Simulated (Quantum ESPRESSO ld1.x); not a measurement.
The numbers below are computed, except where a source is named.
Question: The mean radii <r> (bohr) of the occupied orbitals of an atom or ion are listed with their occupations. Level of theory: scalar-relativistic Kohn-Sham, LDA (Slater exchange, Perdew-Wang correlation), spin-polarised, spherical densities, point nucleus (ld1.x of Quantum ESPRESSO 7.5).

orbital  occ.      <r>
1s down     1  0.01342
1s up       1  0.01342
2s up       1  0.05637
2s down     1  0.05637
2p up       3  0.05270
2p down     3  0.05270
3s up       1   0.1455
3s down     1   0.1455
3p up       3   0.1500
3p down     3   0.1500
3d up       5   0.1365
3d down     5   0.1365
4s up       1   0.3147
4s down     1   0.3147
4p up       3   0.3397
4p down     3   0.3397
4d up       5   0.3522
4d down     5   0.3522
4f up       7   0.3475
4f down     7   0.3474
5s up       1   0.6529
5s down     1   0.6518
5p up       3   0.7368
5p down     3   0.7351
5d up       5   0.8655
5d down     5   0.8631
6s up       1    1.444
6s down     1    1.453
6p up       3    1.790
6p down     3    1.816
5f up       5    1.437

Name the element and its charge. Open shells, if any, are filled with parallel spins first.

Answer: Z = 93, neptunium, charge +2: Np2+ in [Rn] 5f5. The 1s radius gives Z: for a bare nucleus <r> = (2 gamma + 1)/(2Z) with gamma = sqrt(1 - (Z/c)^2), 0.01327 bohr for Z = 93, and screening makes it slightly larger (0.01342 here). The occupations add up to 91, and the charge is Z minus that.

Timing: the calculation behind this took 2.8 s (wall time) on one thread (processor not recorded).
